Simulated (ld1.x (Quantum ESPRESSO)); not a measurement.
# Plane-wave convergence, TM potential for B

ld1.x (Quantum ESPRESSO) 7.5 input, shortened:

```
&input
   title='B', zed=5., rel=0, dft='PBE', iswitch=3,
   config='[He] 2s2 2p0'
 /
 &inputp
   pseudotype=2, tm=.true., lloc=0,
   nlcc=.true., new_core_ps=.true.
 /
2
2P  2  1   0.00   0.00  3.35  3.35  0.0
2S  1  0   2.00   0.00  1.15  1.15  0.0
 &test
   configts(1)='2s2 2p0'
 /
```

The pseudo-atom Hamiltonian at the reference potential is diagonalised in spherical Bessel functions j_l(qr) that vanish at 20 bohr, with q² up to the cutoff. All-electron valence levels (Ry): 2p -0.9824, 2s -1.4336.

Task: How do the lowest levels (Ry) of each channel move with the cutoff, and are there ghosts?

Result:

| cutoff (Ry) | p #1 | s #1 | d #1 | d #2 | f #1 | Σ f·Δε (mRy) |
| --- | --- | --- | --- | --- | --- | --- |
| 8 | -0.9458 | -1.3680 | -0.1586 | -0.0547 | -0.0443 | 131.1 |
| 15 | -0.9823 | -1.4140 | -0.1587 | -0.0548 | -0.0443 | 39.3 |
| 25 | -0.9824 | -1.4310 | -0.1588 | -0.0548 | -0.0443 | 5.2 |
| 40 | -0.9824 | -1.4319 | -0.1588 | -0.0548 | -0.0443 | 3.4 |
| 55 | -0.9824 | -1.4330 | -0.1588 | -0.0548 | -0.0443 | 1.2 |
| 80 | -0.9824 | -1.4335 | -0.1588 | -0.0548 | -0.0443 | 0.2 |
| 400 | -0.9824 | -1.4336 | -0.1588 | -0.0548 | -0.0443 | 0.0 |

Result: no extra level below or beside the all-electron valence levels (p, s, d, f tested); 10 mRy is reached at 21 Ry and 1 mRy at 60 Ry.

Run time: the run behind this took 0.76 s (wall time) on one thread (processor not recorded).
